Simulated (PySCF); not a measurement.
# C2H4Si2 (charge 0, multiplicity 1)

Calculation: B3LYP-D3(BJ)/def2-TZVP run with PySCF. In this run the bonds changed from the drawn structure C=[si]1c[siH]1.

| Property | Result |
|---|---|
| HOMO | -5.88 eV |
| dipole moment | 1.81 D |
| LUMO | -2.05 eV |
| HOMO–LUMO gap | 3.83 eV |
| total energy | -657.6245 Ha |
| cost | around 40 core-seconds (rough) |

```xyz
8

C     -1.1603    -0.3555     0.1332
Si    -0.4107     1.4501     0.6210
C      1.0676     1.0132    -0.3455
Si     0.6070    -0.6633    -0.2264
H     -1.7809    -0.2372    -0.7526
H     -1.6928    -0.9241     0.8928
H      1.9727     1.5542    -0.5728
H      1.3974    -1.8374     0.2504
```
